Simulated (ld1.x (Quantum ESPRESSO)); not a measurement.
# Pseudopotential generation for Re (Z = 75): PAW, BP86, scalar-relativistic.

- Element: Re
- Generator: ld1.x (Quantum ESPRESSO) 7.5
- Type: PAW
- Functional: BP86
- Relativity: scalar-relativistic
- Frozen core: [Xe] 4f14
- Valence charge: 7
- Reference configuration: 5d6 6s1 6p0
- Partial waves: 6s (bound): rcut 1.65, rcutus 2.25 bohr; 6s channel at 0.95 Ry: rcut 1.65, rcutus 2.25 bohr; 6p (bound, empty): rcut 3.80, rcutus 4.35 bohr; 6p channel at 0.3 Ry: rcut 3.80, rcutus 4.35 bohr; 5d (bound): rcut 1.90, rcutus 2.60 bohr; 5d channel at 0.8 Ry: rcut 1.90, rcutus 2.60 bohr
- Local potential: all-electron potential smoothed inside 2.80 bohr (lloc = -1)
- Core correction: Bessel-smoothed model core inside 1.15 bohr
- Augmentation charge: BG, radius 1.15 bohr

All-electron outer shells of the reference configuration (BP86, scalar-relativistic, ld1.x):

```
shell  level (eV)  outermost node (bohr)  outermost maximum (bohr)
   5p      -45.15                   0.56                      1.06
   4f      -40.26                      –                      0.41
   6s       -5.48                   1.25                      2.61
   5d       -4.15                   0.62                      1.45
   6p       -1.14                   1.50                      3.79
```

Task: Does the generator finish with these settings?

Result: No. ld1.x (Quantum ESPRESSO) 7.5 stopped with "new_paw_hamiltonian: negative rho": the pseudo-density turned negative during the self-consistent test, most likely because a state had been found with a wrong node count and its wave set to zero before. Before that it printed "Warning: n=1, l=0 expected 0 nodes, found 1".

The run behind this lasted 0.66 s of wall time on one thread (processor not recorded).
